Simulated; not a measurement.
Reactions of `[CH3][Sn]([NH2])([F])[F]`.

Isolated molecules relaxed with PBE0-D4/def2-TZVP; ΔE leaves out vibrations. CBS: MP2 limit from def2 TZ/QZ plus the TZ coupled-cluster correction, frozen cores. This one scheme is used for every species, atoms too. For atomizations the MP2-based limit and the directly extrapolated one differ by several kJ/mol either way, and by 10 to 25 for some Ge, Se and Sn compounds, so smaller differences from it don't rank the levels. Functionals use def2-TZVPP. B3LYP here is the variant with VWN-RPA as its local correlation; programs differ in this. No spin–orbit coupling; open shells (•) take unrestricted orbitals. Spin–orbit coupling would lower the free atoms: a little for C, F; strongly for Sn. Elements past krypton have def2 core potentials. For I, Se, Sn, W outer-core shells are correlated without core-valence functions, so the limit isn't a true one: a few kJ/mol of doubt a bond, and 10 to 20 or more in all where bonds break to atoms. Scalar relativity is left out up to krypton. One conformer a species, not always the lowest.

```json
{"reaction": "`[CH3][Sn]([NH2])([F])[F]` + `OC(O)Cl` → `[CH3][SnH]([NH2])[F]` + `OC(O)(F)Cl`", "B3LYP-D4 (kJ/mol)": "114", "PBE0-D4 (kJ/mol)": "104", "MP2/CBS(def2) (kJ/mol)": "126"}
{"reaction": "`[CH3][Sn]([NH2])([F])[F]` + `CC([SiH3])BF` → `[CH3][Sn]([F])([F])[SiH3]` + `CC(N)BF`", "B3LYP-D4 (kJ/mol)": "50", "PBE0-D4 (kJ/mol)": "47", "MP2/CBS(def2) (kJ/mol)": "68"}
{"reaction": "`[CH3][Sn]([NH2])([F])[F]` + H₂O → `[CH3][Sn]([NH2])([OH])[F]` + H–F", "B3LYP-D4 (kJ/mol)": "38", "PBE0-D4 (kJ/mol)": "35", "MP2/CBS(def2) (kJ/mol)": "29"}
{"reaction": "`[CH3][Sn]([NH2])([F])[F]` + `CNCN` → `[NH2][Sn]([NH2])([F])[F]` + ethylmethylamine", "B3LYP-D4 (kJ/mol)": "-23", "PBE0-D4 (kJ/mol)": "-22", "MP2/CBS(def2) (kJ/mol)": "-29"}
{"reaction": "`[CH3][Sn]([NH2])([F])[F]` + H–F → `[CH3][Sn]([F])([F])[F]` + NH₃", "B3LYP-D4 (kJ/mol)": "-53", "PBE0-D4 (kJ/mol)": "-47", "MP2/CBS(def2) (kJ/mol)": "-42"}
{"reaction": "`[CH3][Sn]([NH2])([F])[F]` + `B[Si](O)(F)Cl` → `[NH2][Sn]([F])([F])[Cl]` + `B[Si](C)(O)F`", "B3LYP-D4 (kJ/mol)": "33", "PBE0-D4 (kJ/mol)": "33", "MP2/CBS(def2) (kJ/mol)": "38"}
{"reaction": "`[CH3][Sn]([NH2])([F])[F]` + HI → `[CH3][Sn]([F])([F])[I]` + NH₃", "B3LYP-D4 (kJ/mol)": "-106", "PBE0-D4 (kJ/mol)": "-109", "MP2/CBS(def2) (kJ/mol)": "-116"}
{"reaction": "`[CH3][Sn]([NH2])([F])[F]` + H₂Se → `[NH2][Sn]([F])([F])[SeH]` + CH₄", "B3LYP-D4 (kJ/mol)": "-89", "PBE0-D4 (kJ/mol)": "-87", "MP2/CBS(def2) (kJ/mol)": "-89"}
{"reaction": "`[CH3][Sn]([NH2])([F])[F]` + `C[O][W](=[NH])(=[NH])[Cl]` → `C[O][Sn]([NH2])([F])[F]` + `[CH3][W](=[NH])(=[NH])[Cl]`", "B3LYP-D4 (kJ/mol)": "99", "PBE0-D4 (kJ/mol)": "97", "MP2/CBS(def2) (kJ/mol)": "89"}
{"reaction": "`[CH3][Sn]([NH2])([F])[F]` → C• + 2 F• + 5 H• + N• + Sn•", "B3LYP-D4 (kJ/mol)": "3467", "PBE0-D4 (kJ/mol)": "3450", "MP2/CBS(def2) (kJ/mol)": "3575"}
```

**Question.** Give the CCSD(T)/CBS values in the same order. (Estimate.)

**Answer.** The program gave: 119, 60, 32, -28, -46, 34, -108, -85, 88, 3512 kJ/mol.

Largest T1 diagnostic: 0.020, for `[CH3][W](=[NH])(=[NH])[Cl]`.

Wall times of runs on species here (2 to 13 atoms): PBE0-D4/def2-TZVPP single point (26 runs), 0.15 to 11 s each on 2 to 4 threads, plus one NVIDIA H100 GPU for one of the runs; B3LYP-D4/def2-TZVPP single point (26 runs), 0.25 to 8.5 s each on 2 to 4 threads, plus one NVIDIA H100 GPU for one of the runs; PBE0-D4/def2-TZVP relaxation (26 runs), 0.76 s to 3.1 min each on 2 to 4 threads, plus one NVIDIA H100 GPU for 3 of the runs; PBE0-D4/def2-TZVP vibrational analysis (23 runs), 0.8 s to 2.9 min each on 2 to 4 threads, plus one NVIDIA H100 GPU for one of the runs; CCSD(T)/def2-TZVPP single point (26 runs), 0.25 s to 8.4 min each on 2 to 4 threads, plus one NVIDIA H100 GPU for 3 of the runs. They ran on various AMD EPYC, Arm Neoverse and Intel Xeon processors (where recorded). Some hosts and some GPUs were shared, and the program was a development build.
